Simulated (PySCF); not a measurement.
# Electron correlation in Rn²⁺ (radon, charge +2)

[Xe] 4f14 5d10 6s2 6p4, high-spin 3P determinant. Calculation: PySCF 2.14, in aug-cc-pwCVTZ-DK3; the spin-free X2C one-electron Hamiltonian (Gaussian nucleus). Frozen: [Kr] 4d10 4f14; 24 electrons correlated.

MP2 pair energies summed by pair of shells (mhartree):

```
 pair   energy  share (%)
5d-5d  -289.57       38.1
5d-6p  -112.46       14.8
5p-5d  -107.56       14.2
5d-6s   -73.28        9.6
6p-6p   -38.30        5.0
6s-6p   -37.70        5.0
5p-5p   -30.55        4.0
5s-5d   -19.73        2.6
5s-5p   -13.72        1.8
5p-6p   -12.68        1.7
5p-6s   -12.14        1.6
6s-6s    -6.67        0.9
5s-5s    -2.60        0.3
5s-6p    -1.43        0.2
5s-6s    -1.32        0.2
```

Total MP2 correlation energy: -759.71 mhartree.

Same-spin part -270.17 and opposite-spin part -489.54 mhartree; SCS-MP2 scales them by 1/3 and 6/5 to -677.51 mhartree.

Spin-orbit coupling is strong in this species, so the high-spin LS determinant is a model state.
